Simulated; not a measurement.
The same redistribution along the group Mg, Zn, Cd.

Isolated molecules relaxed with PBE0-D4/def2-TZVP; ΔE leaves out vibrations. CCSD(T)/CBS is the MP2 limit (def2-TZVPP, def2-QZVPP) plus CCSD(T) − MP2 in def2-TZVPP, frozen cores. def2 core potentials past Kr. For Cd, Mg, Sb outer-core shells are correlated without core-valence functions, which leaves a few kJ/mol of doubt a bond. Scalar relativity is left out up to krypton. One conformer a species, not always the lowest.

| reaction | CCSD/CBS(def2) (eV) |
| --- | --- |
| `[OH][Mg][SH]` + `N[CH]([SiH3])[SbH2]` → `[NH2][Mg][OH]` + `[SiH3][CH](S)[SbH2]` | 0.36 |
| `[OH][Zn][SH]` + `N[CH]([SiH3])[SbH2]` → `[NH2][Zn][OH]` + `[SiH3][CH](S)[SbH2]` | 0.42 |
| `[OH][Cd][SH]` + `N[CH]([SiH3])[SbH2]` → `[NH2][Cd][OH]` + `[SiH3][CH](S)[SbH2]` | 0.64 |

**Question.** Give the CCSD(T)/CBS values in the same order. (Best estimate.)

**Answer.** The calculation gave: 0.34, 0.39, 0.60 eV.

Largest T1 diagnostic: 0.017, for `[NH2][Zn][OH]`.

Wall times of runs on species here: PBE0-D4/def2-TZVP vibrational analysis (7 runs), 15 s to 3.7 min each. They ran on 2 to 4 threads of various AMD EPYC, Arm Neoverse and Intel Xeon processors (where recorded). Some shared hosts; development build.
